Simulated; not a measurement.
trans-PtH2(PMe2H)2 (C₄H₁₆P₂Pt), 23 atoms. Hardware: 4 threads of Arm Neoverse N1 on a shared host.

In the def2 sets Pt takes a core potential; there is no spin–orbit coupling. Correlated methods freeze 14 core orbitals; core or outer-core shells of Pt are correlated, in sets that lack core-valence functions.

Q: How many basis functions does each of these runs have, and roughly what does it cost? revPBE-D4/def2-TZVP, charge 0 singlet, energy, from earlier orbitals; PBE-D4/def2-TZVP, charge 1 doublet at the geometry of the charge 0 singlet, energy, from earlier orbitals; PBE0-D4/def2-TZVP, charge 1 doublet at the geometry of the charge 0 singlet, energy; MP2/def2-TZVP, charge 0 singlet, energy, from earlier orbitals; r2SCAN-D4/def2-TZVP, charge 0 triplet, energy, from earlier orbitals; PBE0-D4/def2-TZVP, charge 0 triplet, energy, from earlier orbitals; PBE0-D4/def2-TZVP, charge 0 unrestricted singlet, energy, from earlier orbitals; PBE0-D4/def2-TZVP, charge 0 singlet, energy and forces, from earlier orbitals; r2SCAN-D4/def2-TZVP, charge 0 unrestricted singlet, energy, from earlier orbitals; PBE-D4/def2-TZVPD, charge 0 singlet, energy, from earlier orbitals; PBE-D4/def2-TZVPD, charge -1 doublet at the geometry of the charge 0 singlet, energy, from earlier orbitals; PBE-D4/def2-TZVP, charge 0 singlet, energy, from earlier orbitals.

A: Other jobs shared the machine, so times can vary by a factor of up to 3. A dash marks memory too small to be measured apart from the calling script's.

| run | functions | fitting or Cholesky vectors | wall time | peak host memory (GiB) |
| --- | --- | --- | --- | --- |
| PBE-D4/def2-TZVP, charge 0 singlet, energy, from earlier orbitals | 334 | 2360 | 9 s | – |
| revPBE-D4/def2-TZVP, charge 0 singlet, energy, from earlier orbitals | 334 | 2360 | 9 s | – |
| PBE-D4/def2-TZVPD, charge 0 singlet, energy, from earlier orbitals | 421 | 2439 | 17 s | 0.98 |
| MP2/def2-TZVP, charge 0 singlet, energy, from earlier orbitals | 334 | 2387 | 19 s | 1.2 |
| PBE-D4/def2-TZVP, charge 1 doublet at the geometry of the charge 0 singlet, energy, from earlier orbitals | 334 | 2360 | 21 s | 0.75 |
| PBE0-D4/def2-TZVP, charge 0 singlet, energy and forces, from earlier orbitals | 334 | 2402 | 27 s | 1.6 |
| r2SCAN-D4/def2-TZVP, charge 0 unrestricted singlet, energy, from earlier orbitals | 334 | 2360 | 34 s | 0.85 |
| r2SCAN-D4/def2-TZVP, charge 0 triplet, energy, from earlier orbitals | 334 | 2360 | 35 s | 0.85 |
| PBE0-D4/def2-TZVP, charge 0 unrestricted singlet, energy, from earlier orbitals | 334 | 2402 | 42 s | 1.9 |
| PBE0-D4/def2-TZVP, charge 0 triplet, energy, from earlier orbitals | 334 | 2402 | 42 s | 1.9 |
| PBE-D4/def2-TZVPD, charge -1 doublet at the geometry of the charge 0 singlet, energy, from earlier orbitals | 421 | 2439 | 77 s | 1.3 |
| PBE0-D4/def2-TZVP, charge 1 doublet at the geometry of the charge 0 singlet, energy | 334 | 2402 | 2 min | 2.8 |
